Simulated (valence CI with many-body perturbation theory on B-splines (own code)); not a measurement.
**Th LVIII: electric-dipole lines**

Level of theory: relativistic CI+MBPT: five valence electrons over a frozen Dirac-Fock core [Ar] 3d10, a basis of 9 s, 9 p, 8 d, 6 f, 3 g, 1 h functions for each j, with the one-electron correlation potential Σ1, the two-electron term Σ2, the three-electron term Σ3, Breit, model QED; selected CI, second order for the rest (own B-spline code, finite nucleus).

The last digits are not significant, and no measured levels were compared; by estimate large intervals hold to a few tenths of a per cent, small ones and those within an open d or f shell to about a per cent. Among the levels kept, up to 350 cm⁻¹ of a level comes from second order outside the variational space, and about a tenth of that is noise between levels of different J, which matters for small intervals.

Lines 151 to 199 of 199 in falling wavelength, among levels below 5968.6 × 10³ cm⁻¹, chosen from the strongest by gf and those to the six lowest levels. Wavelengths and rates use the calculated energies. Electric multipoles are in the length gauge, E1 and E2 with the static RPA response of the core. Weak lines are less certain than strong ones. Lines between different terms over intervals too small for the method are left out, as are lines whose strength nearly cancels. The highest levels of a list are the least certain.

Levels are named by their leading jj configuration (3d3/2^4 stands for four electrons in 3d with j = 3/2), which in mixed levels can hold well under half, so a name can repeat and another be missing. Letters in brackets count levels of one name in rising energy.

| λ vac (nm) | Upper | Lower | A (s⁻¹) | log gf | Branch % |
| --- | --- | --- | --- | --- | --- |
| 3.055 | (4s 4p1/2^2 4p3/2 4d3/2) J=5/2 [a] | (4s^2 4p1/2^2 4d3/2) J=3/2 | 1.16e+10 | -2.01 | 13.8 |
| 3.049 | (4s 4p1/2^2 4p3/2 4d3/2) J=3/2 [a] | (4s^2 4p1/2^2 4d3/2) J=3/2 | 7.18e+10 | -1.40 | 40.1 |
| 3.046 | (4s 4p1/2^2 4p3/2 4d3/2) J=1/2 [a] | (4s^2 4p1/2^2 4d3/2) J=3/2 | 2.62e+09 | -3.14 | 3.7 |
| 3.045 | (4s 4p1/2^2 4p3/2 4d5/2) J=5/2 [a] | (4s^2 4p1/2^2 4d5/2) J=5/2 | 3.70e+11 | -0.51 | 43.2 |
| 3.035 | (4s 4p1/2 4p3/2^3) J=3/2 [a] | (4s^2 4p1/2 4p3/2^2) J=5/2 | 7.18e+10 | -1.40 | 3.7 |
| 3.032 | (4s 4p1/2^2 4p3/2^2) J=5/2 | (4s^2 4p1/2^2 4p3/2) J=3/2 | 5.66e+11 | -0.33 | 92.9 |
| 2.994 | (4s 4p1/2^2 4p3/2 4d5/2) J=7/2 [a] | (4s^2 4p1/2^2 4d5/2) J=5/2 | 1.04e+11 | -0.95 | 12.6 |
| 2.986 | (4s 4p1/2^2 4p3/2 4d5/2) J=3/2 [a] | (4s^2 4p1/2^2 4d5/2) J=5/2 | 2.34e+11 | -0.90 | 34.4 |
| 2.983 | (4s 4p1/2 4p3/2^3) J=3/2 [a] | (4s^2 4p1/2 4p3/2^2) J=3/2 | 1.85e+12 | -0.01 | 94.2 |
| 2.977 | (4s^2 4p1/2 4d3/2^2) J=5/2 | (4s^2 4p1/2^2 4d5/2) J=5/2 | 1.45e+08 | -3.94 | 0.0 |
| 2.951 | (4s 4p1/2 4p3/2^3) J=5/2 | (4s^2 4p1/2 4p3/2^2) J=5/2 | 1.94e+12 | 0.18 | 96.3 |
| 2.930 | (4s 4p1/2^2 4p3/2 4d5/2) J=7/2 [b] | (4s^2 4p1/2^2 4d5/2) J=5/2 | 1.67e+12 | 0.24 | 74.7 |
| 2.917 | (4s 4p1/2^2 4p3/2 4d3/2) J=3/2 [b] | (4s^2 4p1/2^2 4d3/2) J=3/2 | 1.28e+12 | -0.19 | 90.5 |
| 2.916 | (4s 4p1/2 4p3/2^3) J=1/2 | (4s^2 4p1/2 4p3/2^2) J=1/2 | 1.91e+12 | -0.31 | 42.1 |
| 2.907 | (4s 4p1/2 4p3/2^3) J=3/2 [b] | (4s^2 4p1/2 4p3/2^2) J=1/2 | 9.95e+11 | -0.30 | 22.2 |
| 2.902 | (4s 4p1/2 4p3/2^3) J=5/2 | (4s^2 4p1/2 4p3/2^2) J=3/2 | 4.13e+10 | -1.50 | 2.0 |
| 2.888 | (4s 4p1/2^2 4p3/2^2) J=1/2 | (4s^2 4p1/2^2 4p3/2) J=3/2 | 1.31e+12 | -0.48 | 95.8 |
| 2.875 | (4s 4p1/2^2 4p3/2^2) J=3/2 | (4s^2 4p1/2^2 4p3/2) J=3/2 | 2.49e+12 | 0.09 | 96.5 |
| 2.865 | (4s 4p1/2^2 4p3/2 4d5/2) J=3/2 [b] | (4s^2 4p1/2^2 4d5/2) J=5/2 | 1.56e+12 | -0.11 | 67.6 |
| 2.863 | (4s 4p1/2^2 4p3/2 4d3/2) J=5/2 [b] | (4s^2 4p1/2^2 4d3/2) J=3/2 | 2.85e+12 | 0.32 | 96.4 |
| 2.861 | (4s 4p1/2^2 4p3/2 4d3/2) J=1/2 [b] | (4s^2 4p1/2^2 4d3/2) J=3/2 | 2.20e+12 | -0.27 | 94.1 |
| 2.845 | (4s 4p1/2 4p3/2^3) J=3/2 [b] | (4s^2 4p1/2 4p3/2^2) J=5/2 | 3.43e+12 | 0.22 | 76.6 |
| 2.844 | (4s 4p1/2^2 4p3/2 4d5/2) J=5/2 [b] | (4s^2 4p1/2^2 4d5/2) J=5/2 | 1.37e+12 | 0.00 | 52.2 |
| 2.809 | (4s 4p1/2 4p3/2^3) J=1/2 | (4s^2 4p1/2 4p3/2^2) J=3/2 | 2.57e+12 | -0.22 | 56.6 |
| 2.800 | (4s 4p1/2 4p3/2^3) J=3/2 [b] | (4s^2 4p1/2 4p3/2^2) J=3/2 | 1.15e+10 | -2.27 | 0.3 |
| 2.780 | (4s^2 4p1/2 4d3/2^2) J=3/2 | (4s^2 4p1/2^2 4d5/2) J=5/2 | 9.20e+09 | -2.37 | 0.1 |
| 2.619 | (4s 4p1/2^2 4p3/2 4d5/2) J=5/2 [a] | (4s^2 4p1/2^2 4d3/2) J=3/2 | 1.93e+09 | -2.92 | 0.2 |
| 2.598 | (4s^2 4p1/2 4p3/2 4d3/2) J=5/2 [a] | (4s^2 4p1/2^2 4p3/2) J=3/2 | 5.28e+09 | -2.49 | 20.1 |
| 2.592 | (4s^2 4p1/2 4p3/2 4d3/2) J=3/2 [a] | (4s^2 4p1/2^2 4p3/2) J=3/2 | 2.46e+11 | -1.00 | 84.4 |
| 2.592 | (4s^2 4p1/2 4p3/2 4d3/2) J=1/2 [a] | (4s^2 4p1/2^2 4p3/2) J=3/2 | 2.97e+09 | -3.22 | 10.9 |
| 2.576 | (4s 4p1/2^2 4p3/2 4d5/2) J=3/2 [a] | (4s^2 4p1/2^2 4d3/2) J=3/2 | 6.83e+09 | -2.57 | 1.0 |
| 2.569 | (4s^2 4p1/2 4d3/2^2) J=5/2 | (4s^2 4p1/2^2 4d3/2) J=3/2 | 2.21e+12 | 0.12 | 97.3 |
| 2.502 | (4s 4p1/2^2 4p3/2 4d5/2) J=1/2 | (4s^2 4p1/2^2 4d3/2) J=3/2 | 6.11e+09 | -2.94 | 0.7 |
| 2.485 | (4s 4p1/2^2 4p3/2 4d5/2) J=3/2 [b] | (4s^2 4p1/2^2 4d3/2) J=3/2 | 3.65e+09 | -2.87 | 0.2 |
| 2.469 | (4s 4p1/2^2 4p3/2 4d5/2) J=5/2 [b] | (4s^2 4p1/2^2 4d3/2) J=3/2 | 5.03e+09 | -2.56 | 0.2 |
| 2.460 | (4s^2 4p1/2 4p3/2 4d3/2) J=5/2 [b] | (4s^2 4p1/2^2 4p3/2) J=3/2 | 5.83e+12 | 0.50 | 99.9 |
| 2.449 | (4s^2 4p1/2 4d3/2^2) J=1/2 | (4s^2 4p1/2^2 4d3/2) J=3/2 | 5.28e+12 | -0.02 | 98.6 |
| 2.447 | (4s^2 4p1/2 4p3/2 4d3/2) J=3/2 [b] | (4s^2 4p1/2^2 4p3/2) J=3/2 | 8.03e+12 | 0.46 | 99.9 |
| 2.441 | (4s^2 4p1/2 4p3/2 4d3/2) J=1/2 [b] | (4s^2 4p1/2^2 4p3/2) J=3/2 | 6.46e+12 | 0.06 | 99.5 |
| 2.421 | (4s^2 4p1/2 4d3/2^2) J=3/2 | (4s^2 4p1/2^2 4d3/2) J=3/2 | 1.01e+13 | 0.55 | 99.3 |
| 2.286 | (4s^2 4p1/2 4p3/2 4d5/2) J=3/2 [a] | (4s^2 4p1/2^2 4p3/2) J=3/2 | 1.01e+09 | -3.50 | 0.2 |
| 2.275 | (4s^2 4p1/2 4p3/2 4d5/2) J=5/2 [a] | (4s^2 4p1/2^2 4p3/2) J=3/2 | 3.13e+10 | -1.84 | 7.3 |
| 2.220 | (4s^2 4p1/2 4p3/2 4d5/2) J=5/2 [b] | (4s^2 4p1/2^2 4p3/2) J=3/2 | 2.74e+10 | -1.92 | 1.7 |
| 2.200 | (4s^2 4p1/2 4p3/2 4d5/2) J=3/2 [b] | (4s^2 4p1/2^2 4p3/2) J=3/2 | 3.87e+10 | -1.95 | 4.8 |
| 2.193 | (4s^2 4p1/2 4p3/2 4d5/2) J=1/2 | (4s^2 4p1/2^2 4p3/2) J=3/2 | 2.62e+10 | -2.42 | 2.5 |
| 1.819 | (4s 4p1/2 4p3/2^3) J=3/2 [a] | (4s^2 4p1/2^2 4p3/2) J=3/2 | 8.53e+08 | -3.77 | 0.0 |
| 1.788 | (4s 4p1/2 4p3/2^3) J=5/2 | (4s^2 4p1/2^2 4p3/2) J=3/2 | 3.57e+09 | -2.99 | 0.2 |
| 1.753 | (4s 4p1/2 4p3/2^3) J=1/2 | (4s^2 4p1/2^2 4p3/2) J=3/2 | 3.38e+09 | -3.51 | 0.1 |
| 1.749 | (4s 4p1/2 4p3/2^3) J=3/2 [b] | (4s^2 4p1/2^2 4p3/2) J=3/2 | 1.48e+09 | -3.57 | 0.0 |

Cost: the run behind this needed 4 min of wall time on one thread of Arm Neoverse V1. The host was shared with other jobs.
